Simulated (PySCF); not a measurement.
H3B, triplet, at a GFN2-xTB geometry (a higher spin typed on purpose: for a closed-shell molecule this is an excited state). Base run: DF-PBE0/d-aug-cc-pVTZ run with PySCF.

Input for PySCF:
```python
from pyscf import gto, scf, dft
import numpy

mol = gto.Mole()
mol.atom = '''
    B     0.01341086    0.14932676    0.04706255
    H    -1.04990262   -0.38191496   -0.18922688
    H     0.22889948   -0.79909918    0.77006940
    H     0.75394883    0.43438036   -0.81615528
'''
mol.basis = 'd-aug-cc-pvtz'
mol.spin = 2
mol.verbose = 4
mol.build()
print('smallest overlap eigenvalue', numpy.linalg.eigvalsh(mol.intor('int1e_ovlp'))[0])

mf = dft.UKS(mol)
mf.xc = 'pbe0'
mf = mf.density_fit(auxbasis='def2-universal-jkfit')
mf.kernel()
```

Variants of this job, named by their change (in the `remove_linear_dep_` rows, `lindep`, which decides whether the removal is switched on, was set to the same value as `threshold`):

```tsv
change	ΔE vs base (µEh)	basis functions	orbitals kept	dipole (D)	SCF cycles	outcome
base	0.0	158	158	1.32	8	converged
remove_linear_dep_ threshold = 1e-6	0.0	158	158	1.32	8	converged
remove_linear_dep_ threshold = 1e-2	-	158	-	-	50	not converged
cart = on	-472	180	180	1.32	8	converged
remove_linear_dep_ threshold = 1e-3	-	158	-	-	50	not converged
remove_linear_dep_ threshold = 1e-8	0.0	158	158	1.32	8	converged
remove_linear_dep_ threshold = 1e-4	-	158	-	-	50	not converged
remove_linear_dep_ threshold = 1e-5	0.0	158	158	1.32	8	converged
```

Open shells are given as the SCF converged; they aren't shown to be the lowest states, and a large step between rows can be another state.
